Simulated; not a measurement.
Results of a calculation; reference values are marked as such.
Task: Level of theory: scalar-relativistic Kohn-Sham, LDA (Slater exchange, Perdew-Wang correlation), spin-polarised, spherical densities, finite nucleus; open shells are filled with parallel spins first (spin-orbit coupling, left out, can overturn this in heavy ions); Fermi nuclear charge, rms radius of each element as measured or else 0.836 A^(1/3) + 0.57 fm (a radial shooting solver on a logarithmic mesh with Libxc functionals). Response by self-consistent Sternheimer equations with the Hartree and adiabatic LDA kernel, the relativistic mass of each level held fixed and spin-orbit coupling left out. For heavy and open-shell atoms this level of theory can miss by tens of per cent. Rank Pr3+, Cs, Th, Zr, N, Ba, Ca2+, Gd, Hg+ (NIST ground configurations) by static dipole polarisability, largest first.

Result: Cs 355.1, Ba 238.6, Th 142.9, Gd 140.0, Zr 111.4, Hg+ 18.25, N 8.191, Pr3+ 7.319, Ca2+ 3.344 bohr^3.

Run times: 9 timed runs behind this needed 0.18 to 2.1 s of wall time each (median 1.2 s), on one thread (processor not recorded).
